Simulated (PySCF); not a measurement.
**Computed structure and properties of [Lu(NC)2]+**

System: [Lu(NC)2]+ (singlet); start: template (C2v). Method: PySCF 2.14.0, RKS PBE0, Lu def2-SVP with ECP28, N def2-SVP, C def2-SVP; non-relativistic Hamiltonian with scalar-relativistic core potentials where named; density fitting; no spin-orbit coupling.

Input of the relaxation:

```python
mol = gto.M(atom='''
Lu     0.00000     0.00000    -0.26382
N      2.07550    -0.00000     0.66498
C      3.15250    -0.00000     1.14708
N     -2.07550     0.00000     0.66498
C     -3.15250     0.00000     1.14708''',
    basis={'Lu': 'def2-SVP', 'N': 'def2-SVP', 'C': 'def2-SVP'},
    ecp={'Lu': 'def2-SVP'},
    charge=1, spin=0)
mf = dft.RKS(mol, xc='PBE0')
mf.grids.atom_grid = (50, 194)  # f atoms: unpruned, at least (60, 302)
mf = mf.density_fit()  # fitting sets: Lu def2-universal-JKFIT, N def2-universal-JKFIT, C def2-universal-JKFIT
mf.conv_tol = 1e-08; mf.max_cycle = 55
mf.kernel(dm0)  # dm0: converged density of the start geometry
# quasi-Newton relaxation in Cartesian coordinates to a largest gradient under 0.00045 Eh/bohr, steps kept in the point group
```

Run from Python with OMP_NUM_THREADS=4; the lines above give its settings. Where DIIS fails, smearing, a level shift and second-order steps follow.
It took 2.8 min on 4 threads of Intel(R) Xeon(R) Processor @ 2.50GHz (Skylake/Cascade Lake), on a shared host, from the converged density of the start.

Course of the relaxation:

| step | energy above end (eV) | largest force component within the symmetry (eV/Å) |
| --- | --- | --- |
| 0 | 1.0447 | 4.485 |
| 1 | 0.4353 | 2.062 |
| 2 | 0.1622 | 1.169 |
| 3 | 0.1043 | 0.313 |
| 4 | 0.0605 | 0.514 |
| 5 | 0.0209 | 0.451 |
| 6 | 0.0071 | 0.166 |
| 7 | 0.0049 | 0.088 |
| 8 | 0.0045 | 0.090 |
| 9 | 0.0023 | 0.189 |
| 10 | 0.0009 | 0.162 |
| 11 | 0.0001 | 0.015 |
| 12 | 0.0002 | 0.101 |
| 13 | 0.0000 | 0.004 |

Relaxed geometry (C2v):

```xyz
5

Lu    0.0000    0.0000   -0.5230
N     1.6716    0.0000    0.6210
C     2.6438    0.0000    1.3206
N    -1.6716    0.0000    0.6210
C    -2.6438    0.0000    1.3206
```

```tsv
contact	Å
Lu1–N2 (NC)	2.026
Lu1–N4 (NC)	2.026
```

On the finer grid (75, 302):

```
HOMO                                                          : -13.00 eV
LUMO                                                          : -8.79 eV
Dipole about the centre of mass                               : 7.15 D
Set of Mulliken populations of Lu1 outside the core potential : s 4.23, p 12.13, d 10.85, f 14.03
D3(BJ) dispersion energy (not in the energies)                : -0.110 eV
```

| atom | Mulliken (e) | Löwdin (e) | spin (e) |
| --- | --- | --- | --- |
| Lu1 | 1.76 | 1.17 | 0.00 |
| N2 | -0.44 | -0.19 | 0.00 |
| C3 | 0.06 | 0.10 | 0.00 |
| N4 | -0.44 | -0.19 | 0.00 |
| C5 | 0.06 | 0.10 | 0.00 |

On the grid (50, 194), as all that follows. Harmonic modes: a minimum; lowest 61 cm⁻¹ (negative: unstable), highest 2094 cm⁻¹, zero-point energy 0.362 eV.

Taking off one NC (charge -1, singlet; the rest: singlet) in vacuum, both parts rigid, costs 14.50 eV; the small basis without counterpoise inflates it. Most of it is the attraction of opposite charges; other ways to part are cheaper, and one spin state was tried for the rest.

Rigid scan of NC along the line from its metal, all other atoms held (where the atom bridges, its other bond changes as well):

(distance to N2 (Å), energy (eV)): (1.73, 1.526), (1.83, 0.584), (1.93, 0.126), (2.03, 0.000), (2.13, 0.096), (2.23, 0.334), (2.43, 1.024), (2.73, 2.160), (3.13, 3.413), (3.63, 4.481)

One start shape was tried, so this needn't be the lowest isomer.
